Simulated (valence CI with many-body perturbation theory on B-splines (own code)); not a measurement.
E1 transitions of Fm XIX

Level of theory: valence CI with perturbative core correlation (CI+MBPT): four valence electrons over a frozen Dirac-Fock core [Xe] 4f14 5d10, radial functions for each j: 8 s, 8 p, 9 d, 9 f, 6 g, 3 h, 2 i, with the one-electron correlation potential Σ1 (screened to all orders), the two-electron term Σ2, the three-electron term Σ3, Breit, model QED; selected single and double excitations, second order for the rest, scaled by the run's own slope (own B-spline code, finite nucleus).

No measured levels were compared; by estimate terms of the open shell hold to a few per cent of their energy, and close levels can change places; configurations with another count of f electrons can be misplaced by thousands of cm⁻¹. Core correlation moves these levels by up to 16000 cm⁻¹, and in measured spectra 5 to 20 % of such shifts remained as error; rates that hang on mixing are uncertain with them.

Lines 101 to 150 of 212 in falling wavelength, among levels below 260910 cm⁻¹, chosen from the strongest by gf and those to the six lowest levels. Wavelengths and rates use the calculated energies, so an error of 2000 cm⁻¹ moves a line at 496.8 Å by 0.99 % and its rate by three times that or more. Electric multipoles are in the length gauge, E1 and E2 with the static RPA response of the core. Weak lines are less certain than strong ones. Lines between different terms over intervals too small for the method are left out, as are lines whose strength nearly cancels. Where a level lies close to another of its J and parity, the split of strength between their lines is uncertain. The highest levels of a list are the least certain.

Levels are named by their leading jj configuration (3d3/2^4 stands for four electrons in 3d with j = 3/2), which in mixed levels can hold well under half, so a name can repeat and another be missing. Letters in brackets count levels of one name in rising energy.

| λ vac (Å) | Upper | Lower | A (s⁻¹) | log gf | Branch % |
| --- | --- | --- | --- | --- | --- |
| 496.8 | (5f5/2^2 5f7/2 6s) J=3 [b] | (5f5/2 5f7/2 6s^2) J=4 | 1.45e+05 | -4.42 | 0.3 |
| 495.1 | (5f5/2^2 6s 6p1/2) J=4 [a] | (5f5/2 5f7/2 6s^2) J=5 | 8.91e+06 | -2.53 | 3.7 |
| 492.8 | (5f5/2 5f7/2^2 6s) J=5 [b] | (5f5/2 5f7/2 6s^2) J=6 | 8.93e+06 | -2.45 | 2.2 |
| 492.0 | (5f5/2^2 5f7/2 6s) J=6 [b] | (5f5/2 5f7/2 6s^2) J=5 | 8.27e+06 | -2.41 | 68.3 |
| 489.5 | (5f5/2^3 6s) J=3 | (5f5/2^2 6s^2) J=2 | 1.17e+07 | -2.53 | 49.4 |
| 489.5 | (5f5/2^2 5f7/2 6s) J=3 [c] | (5f5/2 5f7/2 6s^2) J=3 | 7.27e+05 | -3.74 | 1.5 |
| 489.3 | (5f5/2 5f7/2^2 6s) J=5 [a] | (5f5/2 5f7/2 6s^2) J=4 | 1.16e+05 | -4.34 | 0.1 |
| 488.2 | (5f5/2^2 5f7/2 6s) J=3 [c] | (5f5/2 5f7/2 6s^2) J=4 | 4.57e+06 | -2.94 | 9.6 |
| 487.9 | (5f5/2^2 6s 6p1/2) J=5 | (5f5/2 5f7/2 6s^2) J=6 | 7.38e+06 | -2.54 | 0.7 |
| 487.5 | (5f5/2^2 5f7/2 6s) J=4 [c] | (5f5/2 5f7/2 6s^2) J=5 | 2.92e+05 | -4.03 | 0.8 |
| 486.5 | (5f5/2^2 5f7/2 6s) J=1 [c] | (5f5/2^2 6s^2) J=0 | 7.85e+06 | -3.08 | 2.7 |
| 485.0 | (5f5/2^2 5f7/2 6s) J=2 [a] | (5f5/2^2 6s^2) J=2 | 3.75e+06 | -3.18 | 16.7 |
| 482.5 | (5f5/2^2 5f7/2 6s) J=2 [c] | (5f5/2 5f7/2 6s^2) J=3 | 3.80e+07 | -2.18 | 37.0 |
| 480.7 | (5f5/2^2 5f7/2 6s) J=3 [a] | (5f5/2^2 6s^2) J=2 | 2.09e+07 | -2.29 | 87.7 |
| 478.5 | (5f5/2 5f7/2^2 6s) J=1 | (5f5/2 5f7/2 6s^2) J=2 | 2.23e+07 | -2.64 | 7.1 |
| 477.3 | (5f5/2^2 6s 6p1/2) J=2 [a] | (5f5/2 5f7/2 6s^2) J=3 | 2.56e+06 | -3.36 | 1.0 |
| 476.5 | (5f5/2 5f7/2^2 6s) J=5 [a] | (5f5/2 5f7/2 6s^2) J=5 | 4.41e+07 | -1.78 | 35.9 |
| 475.5 | (5f5/2^2 5f7/2 6s) J=5 [a] | (5f5/2^2 6s^2) J=4 | 1.13e+06 | -3.38 | 8.1 |
| 473.8 | (5f5/2^2 5f7/2 6s) J=6 [c] | (5f5/2 5f7/2 6s^2) J=5 | 2.82e+07 | -1.91 | 43.0 |
| 473.2 | (5f5/2^2 5f7/2 6s) J=5 [c] | (5f5/2 5f7/2 6s^2) J=4 | 1.02e+05 | -4.42 | 0.0 |
| 468.1 | (5f5/2 5f7/2^2 6s) J=3 | (5f5/2 5f7/2 6s^2) J=2 | 5.43e+06 | -2.90 | 6.7 |
| 468.0 | (5f5/2^2 6s 6p1/2) J=2 [b] | (5f5/2 5f7/2 6s^2) J=2 | 2.80e+07 | -2.34 | 1.6 |
| 467.8 | (5f5/2^3 6s) J=3 | (5f5/2^2 6s^2) J=4 | 7.14e+04 | -4.79 | 0.3 |
| 467.6 | (5f5/2^2 5f7/2 6s) J=3 [d] | (5f5/2 5f7/2 6s^2) J=3 | 6.97e+06 | -2.80 | 7.3 |
| 467.2 | (5f5/2 5f7/2^2 6s) J=5 [b] | (5f5/2 5f7/2 6s^2) J=4 | 2.50e+05 | -4.05 | 0.1 |
| 466.4 | (5f5/2^2 5f7/2 6s) J=3 [d] | (5f5/2 5f7/2 6s^2) J=4 | 1.34e+06 | -3.51 | 1.4 |
| 466.3 | (5f5/2 5f7/2^2 6s) J=2 | (5f5/2 5f7/2 6s^2) J=3 | 1.07e+05 | -4.76 | 0.1 |
| 464.7 | (5f5/2 5f7/2^2 6s) J=6 [c] | (5f5/2 5f7/2 6s^2) J=6 | 7.07e+06 | -2.53 | 3.3 |
| 464.3 | (5f5/2 5f7/2^2 6s) J=5 [c] | (5f5/2 5f7/2 6s^2) J=6 | 3.09e+06 | -2.96 | 9.0 |
| 463.1 | (5f5/2 5f7/2^2 6s) J=4 [a] | (5f5/2 5f7/2 6s^2) J=3 | 2.16e+07 | -2.20 | 7.6 |
| 462.9 | (5f5/2^2 5f7/2 6s) J=4 [a] | (5f5/2^2 6s^2) J=4 | 5.59e+06 | -2.79 | 29.6 |
| 462.8 | (5f5/2^2 6s 6p1/2) J=5 | (5f5/2 5f7/2 6s^2) J=4 | 3.37e+06 | -2.92 | 0.3 |
| 462.4 | (5f5/2 5f7/2^2 6s) J=1 | (5f5/2^2 6s^2) J=0 | 3.40e+07 | -2.49 | 10.8 |
| 461.9 | (5f5/2 5f7/2^2 6s) J=4 [a] | (5f5/2 5f7/2 6s^2) J=4 | 3.37e+05 | -4.01 | 0.1 |
| 461.9 | (5f5/2 5f7/2 6s 6p1/2) J=5 | (5f5/2 5f7/2 6s^2) J=6 | 6.86e+07 | -1.62 | 11.8 |
| 461.3 | (5f5/2^2 5f7/2 6s) J=5 [c] | (5f5/2 5f7/2 6s^2) J=5 | 5.64e+07 | -1.70 | 6.7 |
| 460.8 | (5f5/2^2 5f7/2 6s) J=1 [a] | (5f5/2^2 6s^2) J=2 | 4.62e+07 | -2.36 | 64.9 |
| 459.8 | (5f5/2^2 5f7/2 6s) J=3 [a] | (5f5/2^2 6s^2) J=4 | 3.26e+04 | -5.14 | 0.1 |
| 457.6 | (5f5/2^2 5f7/2 6s) J=2 [b] | (5f5/2^2 6s^2) J=2 | 4.80e+07 | -2.12 | 85.9 |
| 457.3 | (5f5/2^2 5f7/2 6s) J=4 [d] | (5f5/2 5f7/2 6s^2) J=3 | 2.05e+06 | -3.24 | 2.3 |
| 456.1 | (5f5/2^2 5f7/2 6s) J=4 [d] | (5f5/2 5f7/2 6s^2) J=4 | 1.50e+06 | -3.37 | 1.7 |
| 455.8 | (5f5/2^2 6s 6p1/2) J=3 [a] | (5f5/2 5f7/2 6s^2) J=3 | 1.47e+06 | -3.49 | 0.1 |
| 455.7 | (5f5/2 5f7/2^2 6s) J=6 [a] | (5f5/2 5f7/2 6s^2) J=5 | 1.31e+06 | -3.28 | 84.1 |
| 455.5 | (5f5/2 5f7/2^2 6s) J=5 [b] | (5f5/2 5f7/2 6s^2) J=5 | 6.70e+06 | -2.64 | 1.6 |
| 454.6 | (5f5/2^2 6s 6p1/2) J=3 [a] | (5f5/2 5f7/2 6s^2) J=4 | 1.07e+07 | -2.64 | 0.6 |
| 452.8 | (5f5/2^2 5f7/2 6s) J=3 [b] | (5f5/2^2 6s^2) J=2 | 3.83e+06 | -3.08 | 8.5 |
| 452.5 | (5f5/2^2 5f7/2 6s) J=5 [b] | (5f5/2^2 6s^2) J=4 | 5.32e+06 | -2.75 | 27.5 |
| 452.3 | (5f5/2^2 6s 6p1/2) J=3 [b] | (5f5/2 5f7/2 6s^2) J=3 | 3.39e+05 | -4.14 | 0.0 |
| 451.4 | (5f5/2^2 6s 6p1/2) J=5 | (5f5/2 5f7/2 6s^2) J=5 | 1.20e+07 | -2.40 | 1.1 |
| 451.1 | (5f5/2^2 6s 6p1/2) J=3 [b] | (5f5/2 5f7/2 6s^2) J=4 | 3.93e+05 | -4.08 | 0.0 |

(1) How does gf follow from A for the line at 455.7 Å?

Results:

(1) gf = 1.4992 × (2J+1)_upper × A / σ², with σ = 219441 cm⁻¹ and 2J+1 = 13: gf = 0.000531.

Time and hardware: the calculation behind this took 8.3 min (wall time) on one thread of Intel Xeon at 2.3 GHz. The host was shared with other jobs.
